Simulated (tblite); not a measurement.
Compound: C₄H₁₃BSi₂.
Numbering: `[CH3:1][BH:2][CH2:3]/[CH:4]=[CH:5]/[SiH2:6][SiH3:7]` (hydrogens: H8, H9, H10 on C1; H11 on B2; H12, H13 on C3; H14 on C4; H15 on C5; H16, H17 on Si6; H18, H19, H20 on Si7)

Computed with GFN2-xTB (tblite), gas phase: L-BFGS steps from a force-field or distance-geometry start until the largest atomic force falls under 0.01 eV/Å.

The end geometry, which sets the zero of energy:
```
atom  x, y, z in Å
C1     -2.2228    0.0005    1.9105
B2     -2.0934   -1.2254    0.9386
C3     -1.6821   -1.0114   -0.5773
C4     -0.3540   -0.3192   -0.6420
C5      0.7682   -0.8551   -1.1061
Si6     2.4234    0.0342   -1.1413
Si7     2.4111    1.8700    0.2555
H8     -1.3648    0.0012    2.5854
H9     -2.2466    0.9713    1.4215
H10    -3.0983   -0.0761    2.5536
H11    -2.2708   -2.3083    1.3534
H12    -1.6364   -1.9395   -1.1492
H13    -2.4196   -0.3598   -1.0569
H14    -0.3420    0.6899   -0.2466
H15     0.7266   -1.8673   -1.4930
H16     3.4502   -0.9554   -0.7714
H17     2.7213    0.3904   -2.5403
H18     3.7570    2.3857    0.5233
H19     1.6499    3.0018   -0.2861
H20     1.8182    1.5832    1.5670
```

Question: These geometries come from the run, each turned onto the end geometry. Order them by energy, lowest first.
A.
```
atom  x, y, z in Å
C1     -2.2326    0.1194    1.8230
B2     -2.0798   -1.1737    0.9461
C3     -1.6694   -1.0681   -0.5807
C4     -0.3641   -0.3405   -0.6927
C5      0.7768   -0.8738   -1.1119
Si6     2.4094    0.0560   -1.1692
Si7     2.4136    1.7681    0.3783
H8     -1.3482    0.2088    2.4565
H9     -2.3172    1.0484    1.2644
H10    -3.0781    0.0576    2.5058
H11    -2.2334   -2.2258    1.4415
H12    -1.5871   -2.0362   -1.0769
H13    -2.4258   -0.4825   -1.1125
H14    -0.3834    0.6931   -0.3688
H15     0.7683   -1.9102   -1.4305
H16     3.4696   -0.9358   -0.9228
H17     2.6318    0.5297   -2.5463
H18     3.6390    2.5705    0.3428
H19     1.3148    2.7247    0.1957
H20     2.2908    1.2809    1.7568
```
B.
```
atom  x, y, z in Å
C1     -2.2778    0.0740    1.8472
B2     -2.1196   -1.2014    0.9469
C3     -1.6603   -1.0611   -0.5628
C4     -0.3445   -0.3473   -0.6363
C5      0.7854   -0.8701   -1.0961
Si6     2.4164    0.0600   -1.1692
Si7     2.4511    1.8161    0.3280
H8     -1.3716    0.1747    2.4480
H9     -2.3988    1.0047    1.2980
H10    -3.0993   -0.0080    2.5560
H11    -2.3072   -2.2644    1.4055
H12    -1.5829   -2.0200   -1.0775
H13    -2.3937   -0.4515   -1.1012
H14    -0.3482    0.6667   -0.2546
H15     0.7588   -1.8864   -1.4723
H16     3.4862   -0.9182   -0.9046
H17     2.6159    0.4935   -2.5644
H18     3.7517    2.4901    0.3746
H19     1.4786    2.8745    0.0345
H20     2.1549    1.3848    1.6989
```
C.
```
atom  x, y, z in Å
C1     -2.1775    0.1118    1.8039
B2     -2.0486   -1.1907    0.9359
C3     -1.7054   -1.0816   -0.6066
C4     -0.4111   -0.3418   -0.7552
C5      0.7498   -0.8837   -1.0969
Si6     2.3677    0.0738   -1.1428
Si7     2.4261    1.7918    0.3997
H8     -1.3250    0.1726    2.4826
H9     -2.2110    1.0400    1.2384
H10    -3.0560    0.0831    2.4462
H11    -2.1790   -2.2374    1.4504
H12    -1.6477   -2.0459   -1.1120
H13    -2.4873   -0.4935   -1.0924
H14    -0.4545    0.7148   -0.5217
H15     0.7659   -1.9449   -1.3197
H16     3.4246   -0.9100   -0.8614
H17     2.6157    0.5295   -2.5214
H18     3.6608    2.5771    0.3192
H19     1.3334    2.7616    0.2800
H20     2.3543    1.2842    1.7723
```
D.
```
atom  x, y, z in Å
C1     -2.0858    0.0393    1.8290
B2     -1.9830   -1.1913    0.8608
C3     -1.7733   -0.9972   -0.7007
C4     -0.4598   -0.3004   -0.9274
C5      0.7337   -0.8753   -0.8227
Si6     2.3479    0.0519   -1.0807
Si7     2.4551    1.8006    0.4270
H8     -1.3194   -0.0247    2.6013
H9     -1.9971    1.0110    1.3509
H10    -3.0341    0.0141    2.3669
H11    -2.0626   -2.2717    1.3152
H12    -1.7720   -1.9524   -1.2280
H13    -2.5748   -0.3842   -1.1201
H14    -0.5153    0.7521   -1.1782
H15     0.7710   -1.9256   -0.5600
H16     3.4413   -0.9201   -0.9507
H17     2.4098    0.4970   -2.4817
H18     3.6720    2.6069    0.2993
H19     1.3346    2.7360    0.2789
H20     2.4069    1.3447    1.8196
```
E.
```
atom  x, y, z in Å
C1     -2.0881    0.0232    1.8292
B2     -1.9754   -1.1968    0.8656
C3     -1.7562   -0.9744   -0.6790
C4     -0.4527   -0.2743   -0.9323
C5      0.7347   -0.8571   -0.8093
Si6     2.3483    0.0592   -1.0795
Si7     2.4380    1.7806    0.4210
H8     -1.3341   -0.0167    2.6075
H9     -2.0013    0.9903    1.3494
H10    -3.0328    0.0139    2.3674
H11    -2.0734   -2.2838    1.2876
H12    -1.7351   -1.9167   -1.2252
H13    -2.5679   -0.3724   -1.0993
H14    -0.4914    0.7650   -1.2235
H15     0.7617   -1.8930   -0.4966
H16     3.4663   -0.8696   -0.8592
H17     2.3736    0.5747   -2.4570
H18     3.6838    2.5204    0.2225
H19     1.3006    2.6804    0.2223
H20     2.3966    1.2579    1.7870
```

Answer: B (0.005 eV), A (0.009 eV), C (0.019 eV), D (0.066 eV), E (0.127 eV).

In the order of the answer:

| step | E above end (eV) | largest force (eV/Å) | rms force component (eV/Å) | rms distance from end (Å) | rms bond change (Å) | bond most changed (Å) |
| --- | --- | --- | --- | --- | --- | --- |
| 118 | 0.005 | 0.03 | 0.009 | 0.166 | 0.001 | Si6–Si7 +0.001 |
| 85 | 0.009 | 0.02 | 0.008 | 0.240 | 0.001 | Si6–Si7 +0.001 |
| 60 | 0.019 | 0.08 | 0.027 | 0.266 | 0.001 | Si6–Si7 +0.003 |
| 18 | 0.066 | 0.06 | 0.020 | 0.418 | 0.002 | C3–C4 +0.005 |
| 5 | 0.127 | 0.33 | 0.096 | 0.432 | 0.007 | Si6–Si7 -0.021 |

What follows is the cost of the whole relaxation. The run took 1.4 s wall on one thread, Arm Neoverse V1 (aarch64) (shared host).
